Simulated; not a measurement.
Consider the homolysis of the S–Si bond: `C[SiH2]S[SiH3]` → `[SiH3][S]`• + `C[SiH2]`•.

Program: an electronic-structure code. Geometries: PBE0-D4/def2-TZVP. ΔE: electronic, gas phase. CCSD(T)/CBS adds triple-zeta CCSD(T) − MP2 to the extrapolated MP2 energy (def2 sets, frozen cores). This one scheme is used for every species. Functionals use def2-TZVPP. Open shells (•) are unrestricted, without spin–orbit coupling. Each species was taken in one conformer, which may not be the lowest.

Q: What is ΔE at CCSD(T)/CBS? (Best estimate.)

A: Computed: +4.11 eV.

Q: What do these levels give: PBE0, MP2/def2-SVP, CCSD(T)/def2-SVP, CCSD(T)/def2-TZVPP, HF/def2-QZVPP, SCS-MP2/def2-QZVPP? (Estimate.)

A: Computed: PBE0 3.85, MP2/def2-SVP 3.85, CCSD(T)/def2-SVP 3.69, CCSD(T)/def2-TZVPP 3.95, HF/def2-QZVPP 2.85, SCS-MP2/def2-QZVPP 4.17 eV.

Largest T1 diagnostic among the species: 0.014.

From BLYP to BHLYP (50 % exact exchange), in def2-TZVPP and without D4, ΔE moves by +0.16 eV. In def2-TZVPP, CCSD(T) changes the Hartree–Fock value by +1.09 eV (the triples alone add +0.12 eV) and MP2 changes it by +1.32 eV; breaking electron pairs costs correlation energy, which Hartree–Fock lacks. Leaving LDA and LC-ωPBE aside and taking each functional with its dispersion term where it has one, the values, not all of them listed here, spread over 0.35 eV, from BLYP-D4 to ωB97M-V. LDA lies +0.61 eV from PBE without D4, its usual overbinding.

Wall times of runs on species here (5 to 12 atoms): CCSD(T)/def2-SVP single point (3 runs), 1.2 to 4.5 s each; PBE0-D4/def2-TZVP vibrational analysis (3 runs), 55 to 81 s each. They ran on 2 to 4 threads of AMD EPYC 7R13 or AMD EPYC 9R45 (where recorded). Some hosts were shared with other jobs. The program was a development build.
